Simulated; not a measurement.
The numbers below are computed, except where a source is named.
Species: Eu XLVII. Configuration: [Ne] 3s2 3p5.

Level of theory: Dirac Kohn-Sham, BLYP, spin-unpolarised, spherical densities, finite nucleus; open shells fill j = l - 1/2 first; Fermi nuclear charge, rms radius 5.1115 fm (a radial shooting solver on a logarithmic mesh with Libxc functionals).

Energy parts (eV):
total: -242226.28
kinetic: 267413.96
electron-nucleus: -536801.01
Hartree: 31026.97
exchange-correlation: -3866.20

Orbitals (lengths in bohr, moments of r in powers of bohr; <r^-3> diverges for s and p1/2; r(max) is where P^2 peaks):
| orbital | occ. | eigenvalue (eV) | <r^-3> | r(max) | <r> | small-component weight |
|---|---|---|---|---|---|---|
| 1s1/2 | 2 | -51299.11 | - | 0.01420 | 0.02232 | 5.50e-02 |
| 2s1/2 | 2 | -10815.21 | - | 0.08034 | 0.09359 | 1.24e-02 |
| 2p1/2 | 2 | -10440.80 | - | 0.06077 | 0.07820 | 1.23e-02 |
| 2p3/2 | 4 | -9779.686 | 9586 | 0.06640 | 0.08470 | 1.15e-02 |
| 3s1/2 | 2 | -4186.463 | - | 0.2173 | 0.2293 | 4.65e-03 |
| 3p1/2 | 2 | -4046.377 | - | 0.2034 | 0.2169 | 4.58e-03 |
| 3p3/2 | 3 | -3880.267 | 2501 | 0.2136 | 0.2269 | 4.37e-03 |
| 3d3/2 | 0 | -3678.841 | 437.3 | 0.1656 | 0.1960 | 4.21e-03 |
| 3d5/2 | 0 | -3639.304 | 391.0 | 0.1684 | 0.1991 | 4.15e-03 |
| 4s1/2 | 0 | -2195.816 | - | 0.4380 | 0.4374 | 2.28e-03 |
| 4p1/2 | 0 | -2135.129 | - | 0.4291 | 0.4288 | 2.25e-03 |
| 4p3/2 | 0 | -2073.630 | 937.7 | 0.4445 | 0.4430 | 2.16e-03 |
| 4f5/2 | 0 | -1898.737 | 46.09 | 0.3240 | 0.3691 | 1.99e-03 |
| 4f7/2 | 0 | -1892.981 | 44.85 | 0.3257 | 0.3711 | 1.98e-03 |

The highest occupied level is 3p3/2 at -3880.3 eV. The density falls to 0.001 e/bohr^3 at r = 0.68 bohr. The electron density at the nucleus is 5.8e+05 e/bohr^3.

Cost: the calculation behind this needed 0.1 s of wall time on one thread (processor not recorded).
